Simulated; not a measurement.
Values are calculated unless marked as measured or tabulated.
Correlation energies from several functionals, in hartree. Species: Sr2+ [Kr]; Sn4+ [Kr] 4d10. Code: a radial shooting solver on a logarithmic mesh with Libxc functionals. Model: non-relativistic Kohn-Sham, exchange-only PBE, spin-polarised, spherical densities, point nucleus. Every spin shell is full or empty, so the densities are truly spherical. Functionals are evaluated on that one density, not self-consistently.

PW92: Sr2+ -3.3781; Sn4+ -4.5792
PZ: Sr2+ -3.3762; Sn4+ -4.5774
Wigner: Sr2+ -1.9261; Sn4+ -2.4906
Chachiyo: Sr2+ -3.3309; Sn4+ -4.5212
PBE: Sr2+ -1.8140; Sn4+ -2.5455
LYP: Sr2+ -1.7928; Sn4+ -2.4021
PW91: Sr2+ -1.9696; Sn4+ -2.7536
OP (B88): Sr2+ -1.7378; Sn4+ -2.3530
revTPSS: Sr2+ -1.8429; Sn4+ -2.5738
r2SCAN: Sr2+ -1.8202; Sn4+ -2.5309
B95: Sr2+ -2.1981; Sn4+ -3.1219
Tao-Mo: Sr2+ -1.7360; Sn4+ -2.4605

Run times: of two timed runs behind this, the shorter took 0.3 s of wall time and the longer 0.32 s, on one thread (processor not recorded).
